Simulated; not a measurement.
Values are calculated unless marked as measured or tabulated.
Species: Rn XIII. Configuration: [Xe] 4f14 5d6.

Level of theory: scalar-relativistic Kohn-Sham, PBEsol, spin-polarised, spherical densities, point nucleus; open shells are filled with parallel spins first (spin-orbit coupling, left out, can overturn this in heavy ions) (a radial shooting solver on a logarithmic mesh with Libxc functionals).

Energy parts (hartree):
| part | energy |
|---|---|
| total | -23507.8871 |
| kinetic | 26983.8968 |
| electron-nucleus | -58449.1324 |
| Hartree | 8363.5086 |
| exchange-correlation | -406.1601 |

Orbitals (lengths in bohr, moments of r in powers of bohr):
| orbital | occ. | eigenvalue (hartree) | <r^4> | <r^2> | <r> | <1/r> |
|---|---|---|---|---|---|---|
| 1s up | 1 | -3631.950 | 2.778e-07 | 0.0003149 | 0.01503 | 109.5 |
| 1s down | 1 | -3631.949 | 2.778e-07 | 0.0003149 | 0.01503 | 109.5 |
| 2s up | 1 | -667.6791 | 0.00003928 | 0.004748 | 0.06323 | 25.74 |
| 2s down | 1 | -667.6532 | 0.00003928 | 0.004748 | 0.06323 | 25.74 |
| 2p up | 3 | -567.1530 | 0.00003376 | 0.004119 | 0.05800 | 22.18 |
| 2p down | 3 | -567.1310 | 0.00003376 | 0.004119 | 0.05800 | 22.18 |
| 3s up | 1 | -169.4722 | 0.001398 | 0.03046 | 0.1631 | 9.525 |
| 3s down | 1 | -169.4600 | 0.001397 | 0.03046 | 0.1631 | 9.525 |
| 3p up | 3 | -141.0607 | 0.001599 | 0.03196 | 0.1660 | 8.505 |
| 3p down | 3 | -141.0476 | 0.001598 | 0.03196 | 0.1660 | 8.506 |
| 3d up | 5 | -113.9100 | 0.001227 | 0.02651 | 0.1506 | 7.950 |
| 3d down | 5 | -113.8900 | 0.001227 | 0.02651 | 0.1506 | 7.950 |
| 4s up | 1 | -46.11299 | 0.02943 | 0.1432 | 0.3563 | 4.131 |
| 4s down | 1 | -46.08807 | 0.02941 | 0.1432 | 0.3563 | 4.130 |
| 4p up | 3 | -36.80295 | 0.03992 | 0.1651 | 0.3813 | 3.684 |
| 4p down | 3 | -36.77895 | 0.03985 | 0.1650 | 0.3812 | 3.684 |
| 4d up | 5 | -26.60177 | 0.05170 | 0.1824 | 0.3979 | 3.324 |
| 4d down | 5 | -26.57350 | 0.05147 | 0.1821 | 0.3977 | 3.325 |
| 4f up | 7 | -15.47855 | 0.06882 | 0.1934 | 0.4046 | 2.964 |
| 4f down | 7 | -15.44558 | 0.06782 | 0.1924 | 0.4038 | 2.968 |
| 5s up | 1 | -14.70309 | 0.5610 | 0.6346 | 0.7543 | 1.829 |
| 5s down | 1 | -14.56751 | 0.5548 | 0.6306 | 0.7518 | 1.838 |
| 5p up | 3 | -11.87522 | 0.8725 | 0.7876 | 0.8394 | 1.604 |
| 5p down | 3 | -11.71873 | 0.8675 | 0.7842 | 0.8372 | 1.611 |
| 5d up | 5 | -8.63512 | 1.611 | 1.057 | 0.9694 | 1.354 |
| 5d down | 1 | -8.46785 | 1.628 | 1.060 | 0.9700 | 1.355 |

The highest occupied level is 5d down at -230.42 eV. For comparison, the ionisation energy in NIST's Atomic Spectra Database is 240 eV (theoretical). In exact Kohn-Sham theory the highest level is minus the ionisation energy, but local and semilocal functionals leave it too shallow, through self-interaction and a potential that decays too fast; potentials with the right tail come closer. The density falls to 0.001 e/bohr^3 at r = 2.19 bohr. Spin moment in Bohr magnetons: 4.

Cost: the calculation behind this took 0.28 s of wall time on one thread (processor not recorded).
